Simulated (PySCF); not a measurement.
# Cu(NCMe)(OH): computed shieldings and shifts

Cu(NCMe)(OH), C2H4CuNO, point group C1.

Geometry:
| atom | x (Å) | y (Å) | z (Å) |
| --- | --- | --- | --- |
| Cu1 | 0.020 | 0.003 | -2.197 |
| N2 | -0.011 | 0.067 | -0.372 |
| C3 | -0.027 | 0.099 | 0.784 |
| C4 | -0.051 | 0.134 | 2.230 |
| H5 | -0.611 | 1.016 | 2.575 |
| H6 | 0.974 | 0.186 | 2.625 |
| H7 | -0.539 | -0.771 | 2.621 |
| O8 | 0.017 | 0.013 | -3.972 |
| H9 | 0.360 | -0.816 | -4.320 |

GIAO calculations in PySCF 2.14.0 with density-fitted response routines on the PBE0-D3(BJ)/def2-SVP structure: isolated species, non-relativistic, equivalent atoms averaged; basis pcSseg-1 (pcSseg-2 on Cu).

Q: Give the isotropic shieldings (ppm) with B3LYP, PBE, PBE0.

A: 
| atoms | environment | B3LYP | PBE | PBE0 |
| --- | --- | --- | --- | --- |
| Cu1 | Cu bonded to N, O | 477 | 331 | 539 |
| O8 | oxygen bonded to Cu, H | 379.9 | 352.8 | 385.3 |
| N2 | nitrogen bonded to C, Cu | 27.4 | 39.4 | 31.2 |
| C3 | carbon bonded to C, N | 68.1 | 77.2 | 71.0 |
| C4 | carbon bonded to C, 3 H | 177.9 | 178.3 | 182.6 |
| H5/H6/H7 | hydrogen on a carbon bonded to C | 29.22 | 29.03 | 29.09 |
| H9 | hydrogen on an oxygen bonded to Cu | 32.96 | 32.14 | 32.98 |
| HOMO–LUMO gap (eV) | – | 4.48 | 2.74 | 4.95 |

Q: And the chemical shifts, against references computed in the same way?

A: 
| atoms | nucleus, reference | B3LYP | PBE | PBE0 |
| --- | --- | --- | --- | --- |
| O8 | $^{17}$O, H2O | -45.9 | -18.2 | -50.7 |
| N2 | $^{15}$N, NH3 | 236.1 | 225.6 | 234.5 |
| C3 | $^{13}$C, TMS | 111.1 | 102.8 | 113.4 |
| C4 | $^{13}$C, TMS | 1.3 | 1.8 | 1.8 |
| H5/H6/H7 | $^{1}$H, TMS | 2.17 | 2.17 | 2.17 |
| H9 | $^{1}$H, TMS | -1.58 | -0.94 | -1.71 |

Q: Which part of the shielding of Cu1 depends on the functional?

A: Diamagnetic: B3LYP 2406, PBE 2406, PBE0 2407 ppm; paramagnetic: B3LYP -1929, PBE -2075, PBE0 -1868 ppm. The diamagnetic part, set mainly by inner electrons, hardly moves; the paramagnetic part goes with low-lying magnetically allowed excitations and carries the spread.

Q: What couplings does PBE/pcJ-1 (pcSseg-1 on Cu) give?

A: $^{1}J$(C4,H5) = 131.6, $^{1}J$(C3,C4) = 66.3, $^{1}J$(O8,H9) = -54.2, $^{1}J$(N2,C3) = -35.1, $^{2}J$(H5,H6) = -16.1, $^{2}J$(C3,H5) = -8.8, $^{3}J$(C3,O8) = -4.0 Hz (averaged over equivalent pairs; isotopes $^{13}$C, $^{1}$H, $^{17}$O, $^{15}$N).

Experimental scales use liquid or dissolved standards, which lie at an offset from isolated NH3 (liquid NH3: subtract about 20 ppm) and H2O (liquid H2O: subtract about 36 ppm). Unscaled 15N shifts of sp2 nitrogen come out 20 to 40 ppm too high even then.

Wall time of the runs with 9 atoms in the input: B3LYP/pcSseg-1 Cu:pcSseg-2 NMR shielding, 14 s; PBE0/pcSseg-1 Cu:pcSseg-2 NMR shielding, 21 s; PBE/pcSseg-1 Cu:pcSseg-2 NMR shielding, 23 s; PBE/pcJ-1 Cu:pcSseg-1 indirect spin-spin coupling, 32 s. They ran on one thread of Arm Neoverse V2. Each time covers all that its run computed. The hosts were shared, so the times are rough.
